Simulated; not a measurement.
Reaction (substitution at a C–N bond): `NCBO` + HCl → `OBCCl` + NH₃

Isolated molecules relaxed with PBE0-D4/def2-TZVP; ΔE leaves out vibrations. CCSD(T)/CBS adds triple-zeta CCSD(T) − MP2 to the extrapolated MP2 energy (def2 sets, frozen cores). This one scheme is used for every species. Each species was taken in one conformer, which may not be the lowest.

`NCBO`:

```xyz
10

N     1.161   -0.442    0.006
C     0.116    0.444   -0.526
B    -1.228    0.217    0.276
O    -1.270   -0.836    1.110
H     1.655    0.007    0.767
H     1.852   -0.677   -0.692
H    -0.093    0.157   -1.565
H     0.410    1.501   -0.579
H    -2.202    0.906    0.160
H    -0.400   -1.277    1.042
```

HCl:

Cartesian coordinates in Å:
```
Cl -0.158 0.611 0.103
H 0.158 -0.611 -0.103
```

`OBCCl`:

Z-matrix (Å, degrees):
```
C
B 1 1.576
Cl 1 1.791 2 112.6
H 1 1.092 2 111.2 3 -120.5
H 1 1.092 2 111.2 3 120.5
O 2 1.340 1 122.2 3 -0.0
H 2 1.198 1 119.5 3 180.0
H 6 0.969 2 111.2 1 0.0
```

NH₃:

Cartesian coordinates in Å:
```
N 0.268 0.080 -0.032
H 0.063 -0.768 -0.547
H 0.044 -0.101 0.939
H -0.376 0.789 -0.359
```

```json
{"species": "`NCBO`", "CCSD(T)/CBS(def2) energy (Eh)": "-196.38081"}
{"species": "HCl", "CCSD(T)/CBS(def2) energy (Eh)": "-460.38127"}
{"species": "`OBCCl`", "CCSD(T)/CBS(def2) energy (Eh)": "-600.26080"}
{"species": "NH₃", "CCSD(T)/CBS(def2) energy (Eh)": "-56.50880"}
```

Question: Work out ΔE.

Answer: ΔE = (-600.26080) + (-56.50880) − (-196.38081) − (-460.38127) = -0.00752 Eh = -19.7 kJ/mol.

Largest T1 diagnostic among the species: 0.012.

Wall-clock times of runs on species here (2 to 10 atoms): PBE0-D4/def2-TZVP vibrational analysis (3 runs), 1.5 to 95 s each; PBE0-D4/def2-TZVP relaxation (4 runs), 0.65 to 34 s each. They ran on 2 threads of AMD EPYC 7R13 or Arm Neoverse V2 (where recorded). Some hosts were shared, so the times are rough. The program was a development build.
